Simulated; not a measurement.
Reaction (cleavage of the Si–Si bond): `FC(F)[SiH2][SiH3]` + `C=C=C(N)F` → `C=C=C(F)N[SiH3]` + `FC(F)[SiH3]`

Calculated with an electronic-structure code (gas phase, PBE0-D4/def2-TZVP geometries, no zero-point term in ΔE). CBS: MP2 limit from def2 TZ/QZ plus the TZ coupled-cluster correction, frozen cores. DFT in def2-TZVPP. B3LYP here is the variant with VWN-RPA as its local correlation; programs differ in this. Each species was taken in one conformer, which may not be the lowest.

```tsv
level	ΔE (kJ/mol)	difference from CCSD(T)/CBS
PBE-D4	-25.8	20.9
r2SCAN-D4	-37.6	9.1
PBE0-D4	-31.0	15.7
B3LYP-D4	-44.7	2.0
ωB97X-V	-42.8	3.9
ωB97M-V	-48.3	-1.6
B2PLYP	-48.0	-1.3
PBE	-24.3	22.4
r2SCAN	-37.1	9.6
PBE0	-29.8	16.9
B3LYP	-42.4	4.3
HF/def2-TZVPP	-57.3	-10.6
MP2/def2-TZVPP	-55.5	-8.8
SCS-MP2/def2-TZVPP	-57.0	-10.3
CCSD/def2-TZVPP	-47.3	-0.6
CCSD(T)/def2-TZVPP	-46.2	0.5
HF/def2-QZVPP	-59.0	-12.3
MP2/def2-QZVPP	-56.4	-9.7
SCS-MP2/def2-QZVPP	-57.6	-10.9
HF/CBS(def2)	-59.2	-12.5
MP2/CBS(def2)	-56.0	-9.3
CCSD/CBS(def2)	-47.8	-1.1
CCSD(T)/CBS	-46.7	0
```

Largest T1 diagnostic among the species: 0.013.

From PBE to PBE0 (25 % exact exchange), in def2-TZVPP and without D4, ΔE moves by −5.5 kJ/mol.

CCSD(T)/CBS has its own doubt, a few kJ/mol and more with outer-core shells, so smaller differences from it don't rank the levels.

Wall-clock times of runs on species here (8 to 12 atoms): PBE-D4/def2-TZVPP single point (4 runs), 1.9 to 3.2 s each; CCSD(T)/def2-TZVPP single point (4 runs), 49 s to 5.9 min each. They ran on 2 to 4 threads of AMD EPYC 7B13 or Arm Neoverse V1. The hosts were shared, so the times are rough. The program was a development build.
